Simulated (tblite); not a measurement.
A geometry optimisation, step by step.

Species: C4H11GeNS.
Numbering: `[CH3:1]/[C:2]([CH2:3][CH2:4][SH:5])=[N:6]\[GeH3:7]` (hydrogens: H8, H9, H10 on C1; H11, H12 on C3; H13, H14 on C4; H15 on S5; H16, H17, H18 on Ge7)

Computed with GFN2-xTB (tblite), gas phase: L-BFGS steps from a force-field or distance-geometry start until the largest atomic force falls under 0.01 eV/Å. 11 of its 113 geometries are shown.

Step 0: E = -604.8459 eV, largest atomic force 2.803 eV/Å
```
atom  x, y, z in Å  |  force x, y, z in eV/Å
C1      0.887   -0.237    1.757   -2.367  -0.464   1.427
C2      0.172   -0.099    0.447    1.464  -0.048  -0.464
C3     -1.303   -0.086    0.380   -0.770   0.588   1.117
C4     -1.808    0.065   -1.047    0.627  -0.383  -0.215
S5     -3.613    0.086   -1.174   -1.073   0.488  -0.114
N6      0.817   -0.006   -0.633    0.358   0.053  -0.416
Ge7     2.622   -0.003   -0.791    0.860  -0.058  -1.321
H8      0.806   -1.314    2.048    0.366   0.729  -0.153
H9      1.912    0.107    1.766   -0.261  -0.026  -0.006
H10     0.235    0.307    2.499    0.953  -0.358  -0.282
H11    -1.686   -1.016    0.845   -0.006   0.365  -0.260
H12    -1.637    0.757    1.040   -0.047  -0.471  -0.486
H13    -1.483   -0.866   -1.560   -0.457   0.525  -0.016
H14    -1.346    0.897   -1.588   -0.203  -0.047   0.305
H15    -4.118    1.413   -1.165    1.116  -1.014   0.097
H16     3.091   -1.348   -1.429   -0.327   0.608   0.429
H17     3.455    0.277    0.448    0.059  -0.039  -0.187
H18     2.988    1.072   -1.857   -0.293  -0.448   0.546
```

Step 11: E = -605.4032 eV, largest atomic force 0.193 eV/Å
```
atom  x, y, z in Å  |  force x, y, z in eV/Å
C1      0.785   -0.249    1.815   -0.094  -0.001   0.012
C2      0.205   -0.085    0.438    0.069  -0.003  -0.109
C3     -1.304   -0.061    0.372    0.041  -0.025   0.015
C4     -1.828    0.037   -1.053   -0.005  -0.049   0.014
S5     -3.659    0.026   -1.166    0.116  -0.049   0.078
N6      0.888    0.002   -0.616    0.117   0.041  -0.044
Ge7     2.689    0.003   -0.879   -0.024   0.019   0.162
H8      0.779   -1.306    2.075   -0.008  -0.021   0.009
H9      1.815    0.100    1.808   -0.007  -0.015   0.104
H10     0.218    0.291    2.566   -0.071   0.029   0.023
H11    -1.672   -0.977    0.840   -0.069  -0.006   0.036
H12    -1.654    0.780    0.979   -0.051  -0.012  -0.072
H13    -1.531   -0.841   -1.624    0.172   0.066  -0.016
H14    -1.456    0.940   -1.534   -0.022  -0.119  -0.064
H15    -3.820    1.337   -1.110   -0.066   0.162   0.072
H16     3.062   -1.344   -1.411   -0.051   0.090  -0.038
H17     3.526    0.267    0.363    0.014  -0.013  -0.192
H18     2.949    1.088   -1.874   -0.061  -0.094   0.010
```

Step 22: E = -605.4484 eV, largest atomic force 0.204 eV/Å
```
atom  x, y, z in Å  |  force x, y, z in eV/Å
C1      0.733   -0.256    1.854   -0.013   0.013   0.025
C2      0.218   -0.081    0.453   -0.015   0.030  -0.005
C3     -1.287   -0.059    0.351   -0.047   0.011  -0.010
C4     -1.790    0.017   -1.082    0.006  -0.013   0.040
S5     -3.625    0.017   -1.118    0.145   0.080  -0.119
N6      0.924    0.028   -0.581    0.006   0.001   0.057
Ge7     2.705    0.017   -0.888    0.010   0.011   0.014
H8      0.719   -1.318    2.101   -0.054   0.056   0.033
H9      1.760    0.094    1.923    0.052   0.013  -0.002
H10     0.116    0.286    2.569    0.002  -0.083   0.005
H11    -1.684   -0.957    0.836    0.028   0.029  -0.028
H12    -1.668    0.799    0.917    0.072  -0.033  -0.019
H13    -1.465   -0.856   -1.650   -0.067   0.060   0.042
H14    -1.423    0.917   -1.577   -0.068  -0.101  -0.001
H15    -3.773    1.336   -0.998   -0.016  -0.063   0.047
H16     3.002   -1.325   -1.467    0.008   0.000   0.001
H17     3.643    0.277    0.275   -0.055  -0.019  -0.099
H18     2.885    1.070   -1.927    0.008   0.008   0.020
```

Step 34: E = -605.4661 eV, largest atomic force 0.059 eV/Å
```
atom  x, y, z in Å  |  force x, y, z in eV/Å
C1      0.700   -0.256    1.891    0.028   0.016  -0.044
C2      0.221   -0.071    0.475    0.008   0.013   0.034
C3     -1.285   -0.045    0.343    0.049  -0.006  -0.002
C4     -1.764    0.009   -1.098    0.015   0.004   0.009
S5     -3.586    0.032   -1.217   -0.029  -0.013  -0.006
N6      0.943    0.043   -0.546    0.008  -0.015   0.020
Ge7     2.708    0.024   -0.918   -0.058  -0.010  -0.005
H8      0.670   -1.319    2.132   -0.013   0.034  -0.001
H9      1.728    0.088    1.996   -0.014  -0.013  -0.040
H10     0.064    0.275    2.597    0.011  -0.028  -0.031
H11    -1.685   -0.938    0.831   -0.038   0.032   0.005
H12    -1.653    0.825    0.898   -0.037  -0.012  -0.029
H13    -1.452   -0.883   -1.638    0.014  -0.013   0.005
H14    -1.378    0.882   -1.619    0.045   0.016   0.014
H15    -3.758    1.304   -0.863    0.032  -0.017   0.029
H16     2.969   -1.322   -1.509   -0.009   0.037  -0.001
H17     3.696    0.274    0.192   -0.003  -0.006   0.022
H18     2.853    1.085   -1.957   -0.009  -0.019   0.020
```

Step 45: E = -605.4728 eV, largest atomic force 0.034 eV/Å
```
atom  x, y, z in Å  |  force x, y, z in eV/Å
C1      0.697   -0.252    1.890    0.003  -0.005   0.000
C2      0.206   -0.068    0.481    0.032   0.010   0.000
C3     -1.298   -0.036    0.342    0.022  -0.001   0.012
C4     -1.740    0.001   -1.109    0.003   0.002   0.002
S5     -3.555    0.043   -1.275   -0.031  -0.008  -0.001
N6      0.925    0.041   -0.542    0.024  -0.014   0.001
Ge7     2.687    0.024   -0.918   -0.013   0.006   0.025
H8      0.657   -1.313    2.135   -0.005   0.001   0.008
H9      1.729    0.082    1.974    0.003   0.001   0.006
H10     0.074    0.285    2.602    0.011   0.002  -0.017
H11    -1.716   -0.914    0.842   -0.014   0.000  -0.002
H12    -1.671    0.846    0.872   -0.001  -0.003  -0.011
H13    -1.423   -0.902   -1.629    0.004   0.007  -0.004
H14    -1.320    0.864   -1.621   -0.006  -0.002  -0.024
H15    -3.724    1.262   -0.766    0.005   0.001   0.008
H16     2.949   -1.308   -1.534   -0.012  -0.017  -0.005
H17     3.684    0.258    0.190   -0.018  -0.009   0.011
H18     2.830    1.094   -1.943   -0.005   0.029  -0.009
```

Step 56: E = -605.4738 eV, largest atomic force 0.019 eV/Å
```
atom  x, y, z in Å  |  force x, y, z in eV/Å
C1      0.700   -0.251    1.889    0.002  -0.004   0.004
C2      0.208   -0.070    0.480   -0.006   0.009   0.005
C3     -1.294   -0.034    0.338   -0.007  -0.004  -0.001
C4     -1.737   -0.002   -1.115   -0.014   0.003   0.005
S5     -3.554    0.040   -1.274   -0.008  -0.008   0.004
N6      0.927    0.035   -0.544   -0.003   0.001   0.002
Ge7     2.686    0.025   -0.918    0.014  -0.003  -0.007
H8      0.654   -1.310    2.143   -0.017  -0.009   0.000
H9      1.734    0.075    1.973    0.001   0.009  -0.008
H10     0.081    0.295    2.597    0.001   0.009  -0.004
H11    -1.720   -0.907    0.839    0.000  -0.005   0.005
H12    -1.666    0.852    0.863    0.007   0.001  -0.007
H13    -1.421   -0.906   -1.632   -0.001   0.015   0.001
H14    -1.323    0.862   -1.633    0.007  -0.013  -0.003
H15    -3.718    1.253   -0.748   -0.003  -0.001   0.003
H16     2.939   -1.306   -1.541    0.010   0.007  -0.009
H17     3.670    0.247    0.203    0.007  -0.006   0.000
H18     2.826    1.108   -1.931    0.009  -0.001   0.010
```

Step 67: E = -605.4764 eV, largest atomic force 0.031 eV/Å
```
atom  x, y, z in Å  |  force x, y, z in eV/Å
C1      0.693   -0.240    1.880    0.010   0.006  -0.003
C2      0.213   -0.075    0.465   -0.004   0.022   0.005
C3     -1.290   -0.025    0.323    0.004  -0.004  -0.005
C4     -1.749   -0.015   -1.125   -0.013   0.007   0.006
S5     -3.571    0.019   -1.252    0.006  -0.012  -0.004
N6      0.939    0.018   -0.555   -0.012  -0.004  -0.012
Ge7     2.705    0.019   -0.907   -0.012  -0.001  -0.029
H8      0.588   -1.284    2.172   -0.004  -0.008  -0.010
H9      1.743    0.037    1.953    0.007  -0.010   0.008
H10     0.106    0.363    2.568   -0.010   0.012  -0.006
H11    -1.726   -0.880    0.847    0.006  -0.010  -0.004
H12    -1.645    0.878    0.830    0.004  -0.001  -0.002
H13    -1.442   -0.925   -1.638    0.006   0.006   0.019
H14    -1.347    0.842   -1.662    0.007  -0.004   0.005
H15    -3.734    1.211   -0.679    0.003   0.002  -0.006
H16     2.962   -1.266   -1.620   -0.007   0.013   0.021
H17     3.674    0.168    0.237    0.020  -0.018   0.004
H18     2.873    1.163   -1.848   -0.009   0.003   0.012
```

Step 78: E = -605.4773 eV, largest atomic force 0.024 eV/Å
```
atom  x, y, z in Å  |  force x, y, z in eV/Å
C1      0.691   -0.233    1.874   -0.002   0.010   0.007
C2      0.215   -0.069    0.458    0.004  -0.011   0.002
C3     -1.288   -0.019    0.319    0.008  -0.005  -0.002
C4     -1.752   -0.021   -1.126   -0.003   0.003   0.002
S5     -3.574    0.005   -1.246    0.001  -0.013  -0.006
N6      0.942    0.016   -0.563    0.003   0.007   0.003
Ge7     2.710    0.018   -0.905   -0.017  -0.003  -0.009
H8      0.550   -1.270    2.177    0.003   0.004   0.001
H9      1.748    0.013    1.950    0.008  -0.013  -0.008
H10     0.119    0.399    2.549   -0.008   0.007   0.021
H11    -1.721   -0.871    0.850   -0.003   0.002   0.003
H12    -1.641    0.888    0.821   -0.005  -0.006  -0.003
H13    -1.443   -0.935   -1.630    0.004   0.008   0.003
H14    -1.353    0.832   -1.672    0.004  -0.002   0.001
H15    -3.739    1.189   -0.657   -0.002   0.009  -0.008
H16     2.961   -1.246   -1.652   -0.010   0.002  -0.010
H17     3.682    0.115    0.243    0.007  -0.002   0.009
H18     2.885    1.194   -1.802    0.007   0.004  -0.006
```

Step 90: E = -605.4794 eV, largest atomic force 0.029 eV/Å
```
atom  x, y, z in Å  |  force x, y, z in eV/Å
C1      0.693   -0.217    1.881   -0.004  -0.007   0.014
C2      0.217   -0.047    0.466    0.000  -0.024   0.008
C3     -1.287   -0.012    0.324    0.001  -0.005   0.009
C4     -1.747   -0.035   -1.122    0.015   0.008   0.006
S5     -3.568   -0.040   -1.252    0.003  -0.002  -0.001
N6      0.945    0.043   -0.553   -0.025   0.011  -0.010
Ge7     2.708    0.021   -0.909    0.015   0.011   0.022
H8      0.477   -1.233    2.208    0.006  -0.003   0.007
H9      1.766   -0.049    1.941    0.002   0.005   0.008
H10     0.176    0.468    2.550    0.002   0.008  -0.011
H11    -1.707   -0.868    0.859   -0.017   0.018   0.006
H12    -1.655    0.894    0.818    0.007  -0.018  -0.003
H13    -1.418   -0.948   -1.615   -0.009   0.009   0.000
H14    -1.359    0.819   -1.674   -0.001   0.006  -0.009
H15    -3.759    1.157   -0.697    0.009  -0.008  -0.011
H16     2.893   -1.195   -1.747    0.010  -0.013  -0.008
H17     3.694    0.001    0.235   -0.010  -0.006  -0.025
H18     2.924    1.248   -1.726   -0.003   0.009  -0.002
```

Step 101: E = -605.4803 eV, largest atomic force 0.019 eV/Å
```
atom  x, y, z in Å  |  force x, y, z in eV/Å
C1      0.694   -0.214    1.888   -0.004   0.000  -0.003
C2      0.216   -0.049    0.472   -0.003  -0.001  -0.003
C3     -1.287   -0.010    0.328   -0.001  -0.004   0.001
C4     -1.741   -0.040   -1.120    0.006   0.006  -0.001
S5     -3.561   -0.063   -1.258    0.006  -0.002  -0.001
N6      0.942    0.052   -0.548    0.003  -0.019   0.001
Ge7     2.703    0.024   -0.914    0.000   0.000   0.002
H8      0.446   -1.214    2.240   -0.007  -0.007  -0.002
H9      1.772   -0.079    1.942   -0.001   0.009   0.002
H10     0.201    0.504    2.541    0.008   0.003   0.007
H11    -1.717   -0.859    0.867    0.005  -0.006   0.009
H12    -1.653    0.900    0.816    0.002   0.001  -0.007
H13    -1.403   -0.952   -1.611   -0.001  -0.001   0.009
H14    -1.358    0.815   -1.674   -0.002   0.012  -0.003
H15    -3.763    1.137   -0.716   -0.002   0.003  -0.004
H16     2.867   -1.164   -1.798    0.001   0.003  -0.006
H17     3.697   -0.059    0.219    0.000   0.002  -0.001
H18     2.936    1.278   -1.684   -0.010   0.002   0.000
```

Step 112: E = -605.4809 eV, largest atomic force 0.009 eV/Å
```
atom  x, y, z in Å  |  force x, y, z in eV/Å
C1      0.692   -0.213    1.896    0.001   0.000   0.001
C2      0.216   -0.057    0.479    0.002   0.001   0.000
C3     -1.287   -0.010    0.334    0.001   0.000  -0.001
C4     -1.734   -0.038   -1.116   -0.001   0.000  -0.002
S5     -3.553   -0.071   -1.267    0.002  -0.007   0.000
N6      0.941    0.030   -0.542    0.001   0.003   0.001
Ge7     2.699    0.020   -0.921   -0.006  -0.003  -0.004
H8      0.436   -1.209    2.255    0.001   0.001   0.000
H9      1.771   -0.085    1.949    0.000   0.001   0.002
H10     0.206    0.514    2.544    0.005   0.000   0.002
H11    -1.722   -0.855    0.875   -0.002  -0.001  -0.003
H12    -1.647    0.904    0.819   -0.005   0.000  -0.001
H13    -1.388   -0.947   -1.606   -0.003  -0.003   0.000
H14    -1.353    0.820   -1.666    0.000   0.002  -0.001
H15    -3.765    1.136   -0.745    0.000   0.009   0.002
H16     2.861   -1.151   -1.828    0.006   0.001  -0.001
H17     3.704   -0.072    0.201    0.001  -0.001   0.002
H18     2.911    1.289   -1.672   -0.003  -0.002   0.003
```

**Question.** Summarise the path.

**Answer.** The energy falls by 14.64 kcal/mol from step 0 to step 112; nine tenths of that is first reached at step 13. It falls at every step. The largest force goes from 2.803 to 0.009 eV/Å. Among the bonds S5–H15 changes most, from 1.420 to 1.332 Å; the atoms move by 0.297 Å rms after alignment.

**Question.** Follow the three bonds and two angles with the largest change from start to end.

**Answer.** 
```csv
step,E above end (kcal/mol),largest force (eV/Å),S5–H15 (Å),Ge7–H16 (Å),Ge7–H18 (Å),C4–S5–H15 (°),C2–N6–Ge7 (°)
0,14.64,2.803,1.420,1.561,1.558,111.4,125.7
5,3.86,0.400,1.338,1.471,1.470,104.1,128.5
10,1.96,0.229,1.323,1.499,1.498,97.0,131.1
15,1.26,0.148,1.334,1.489,1.487,96.2,131.2
19,0.98,0.133,1.328,1.490,1.488,95.9,132.9
24,0.63,0.131,1.332,1.493,1.492,96.8,134.5
29,0.43,0.089,1.332,1.488,1.487,96.9,136.9
34,0.34,0.059,1.332,1.493,1.492,97.1,136.8
39,0.24,0.059,1.333,1.492,1.492,96.5,137.1
44,0.19,0.060,1.331,1.489,1.488,96.5,136.8
49,0.17,0.040,1.332,1.492,1.491,96.2,136.8
54,0.17,0.024,1.332,1.490,1.490,96.3,136.8
58,0.16,0.039,1.332,1.491,1.491,96.2,136.6
63,0.13,0.041,1.332,1.489,1.488,96.1,136.5
68,0.10,0.026,1.332,1.491,1.491,96.3,136.5
73,0.09,0.020,1.333,1.490,1.490,96.3,136.3
78,0.08,0.024,1.332,1.490,1.490,96.2,136.3
83,0.07,0.026,1.333,1.491,1.490,96.2,136.3
88,0.04,0.048,1.333,1.491,1.491,96.2,136.6
93,0.02,0.023,1.332,1.490,1.490,96.3,136.7
97,0.02,0.014,1.332,1.490,1.490,96.3,136.9
102,0.01,0.019,1.332,1.490,1.490,96.2,136.9
107,0.01,0.014,1.333,1.489,1.490,96.3,137.1
112,0.00,0.009,1.332,1.490,1.491,96.3,137.4
```

The cost below is that of the whole relaxation. The run took 0.63 s of wall time on one thread, Intel Xeon 6975P-C (x86_64), shared host with 192 logical CPUs at a one-minute load of 34.
